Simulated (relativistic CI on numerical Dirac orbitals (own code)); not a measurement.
## Og XCIII: q coefficients and field-shift factors

Method of calculation: Dirac-Coulomb-Breit CI, KLI orbitals optimised for each configuration, derivatives by finite differences, unscaled Slater integrals, QED left out (own radial code, finite nucleus).

CI space (outside the closed core [Ne]): 3s2 3p6 3d8, 3s2 3p5 3d9, 3s2 3p4 3d10, 3s 3p6 3d9, 3s2 3p6 3d7 4s, 3p6 3d10, 3s 3p5 3d10, 3s2 3p6 3d7 4p. Levels of other configurations are missing.

With x = (α/α₀)² − 1 an excitation energy changes as ω = ω₀ + qx; K = 2q/ω₀ is the relative enhancement. Terms are leading LS components, so labels can repeat. The field-shift factor is F = δν/δ⟨r²⟩ for the transition from the lowest level.

Lowest level 3s2 3p6 3d8 3F_4.

```
            Level  ω₀ (cm⁻¹)   q (cm⁻¹)      K  F (GHz/fm²)
 3s2 3p6 3d8 1D_2     146388      29360  0.401         10.3
 3s2 3p6 3d8 1S_0     476843      75530  0.317           54
 3s2 3p6 3d8 3F_3    4900356  5.196e+06   2.12         2230
 3s2 3p6 3d8 3P_2    5047558  5.207e+06   2.06         2230
 3s2 3p6 3d8 1G_4    5090064  5.166e+06   2.03         2240
 3s2 3p6 3d8 3P_1    5146939  5.246e+06   2.04         2250
 3s2 3p6 3d8 3F_2    9907613   1.04e+07    2.1         4460
 3s2 3p6 3d8 3P_0   10287792  1.046e+07   2.03         4500
3s2 3p5 3d9 3F°_4   10517529  5.859e+06   1.11         4200
3s2 3p5 3d9 1D°_2   10677276  5.891e+06    1.1         4220
3s2 3p5 3d9 3D°_3   10913419  5.907e+06   1.08         4260
3s2 3p5 3d9 1P°_1   11087082  5.943e+06   1.07         4170
3s2 3p5 3d9 3D°_2   15639398  1.107e+07   1.42         6470
```

At this charge energies of transitions that change n are usually good to better than 1 %, and those within a shell (Δn = 0) to a few per cent.
